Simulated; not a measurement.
CH8FNSi2 can be A, `C[SiH2]N[SiH2]F`, or B, `N[SiH2]C(F)[SiH3]`.

Program: an electronic-structure code. Geometries: PBE0-D4/def2-TZVP. ΔE: electronic, gas phase. CCSD(T)/CBS adds triple-zeta CCSD(T) − MP2 to the extrapolated MP2 energy (def2 sets, frozen cores). DFT in def2-TZVPP. B3LYP here is the variant with VWN-RPA as its local correlation; programs differ in this. One conformer a species, not always the lowest.

(1) Which is lower in electronic energy at CCSD(T)/CBS, and by how much? (Estimate.)

(2) Give E(B) − E(A) in kJ/mol with PBE-D4, B3LYP-D4, ωB97M-V, B3LYP, B2PLYP, HF/def2-TZVPP, CCSD(T)/def2-TZVPP. (Estimate.)

Largest T1 diagnostic: 0.012.

Results:

(1) The program gave: A, by 341.0 kJ/mol.

(2) The calculation gave: PBE-D4 308.9, B3LYP-D4 326.8, ωB97M-V 331.1, B3LYP 328.8, B2PLYP 338.7, HF/def2-TZVPP 350.9, CCSD(T)/def2-TZVPP 337.9. None reverses the order clearly.

From PBE to PBE0 (25 % exact exchange), in def2-TZVPP and without D4, E(B) − E(A) moves by +13.2 kJ/mol.

Wall times of runs on species here (13 atoms): PBE-D4/def2-TZVPP single point (2 runs), 1.6 to 3.2 s each; CCSD(T)/def2-TZVPP single point (2 runs), 1.7 to 4.6 min each. They ran on 4 threads of Arm Neoverse V1 or Intel Xeon Platinum 8581C. The hosts were shared with other jobs. The program was a development build.
